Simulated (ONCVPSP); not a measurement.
**LDA (Perdew-Wang 92) ONCV dataset for curium (Cm), scalar-relativistic all-electron reference.**

Cm, optimised norm-conserving Vanderbilt (ONCV), made with ONCVPSP 4.0.1 (LDA (Perdew-Wang 92), scalar-relativistic). Core [Xe] 4f14 5d10 5f7, reference 6s2 6p6 6d1 7s2. Waves: 6s+7s: rc 1.95 bohr, ncon 4, nbas 8, qcut 5.8 1/bohr, 2 projectors; 6p: rc 2.15 bohr, ncon 4, nbas 8, qcut 8.1 1/bohr, 2 projectors, debl 1 Ha; 6d: rc 3.65 bohr, ncon 4, nbas 9, qcut 5.1 1/bohr, 2 projectors, debl 1 Ha. Local part: polynomial inside 1.95 bohr (lpopt 5, dvloc0 1 Ha). Core correction: none.

All-electron outer shells of the reference configuration (LDA (PZ), scalar-relativistic, ld1.x):

```tsv
shell	level (eV)	outermost node (bohr)	outermost maximum (bohr)
6s	-56.28	0.71	1.23
6p	-26.10	0.82	1.49
5f	-6.92	0.40	0.91
7s	-4.71	1.60	3.23
6d	-2.18	0.98	2.25
```

(1) Estimate the cutoffs (Ha) at which the residual kinetic energy of the hardest occupied pseudo-wave falls to 1 and 0.1 mHa per electron.

(2) Does the potential have ghost states?

(3) Which valence shell sets the plane-wave cutoff?

## Answers

(1) 18 Ha and 21 Ha.

(2) No bound ghost flagged; GHOST(+) flagged for s at 178.1 eV.

(3) 6p: 18 Ha for 1 mHa per electron, against 13 Ha for 6s.

Its largest configuration-test error is +4.6 meV (6s2 6p6 6d1 7s0). 1 of 4 tests not solved or not reliable.

The ONCVPSP run behind this took 5.8 s of wall time on one thread (processor not recorded).
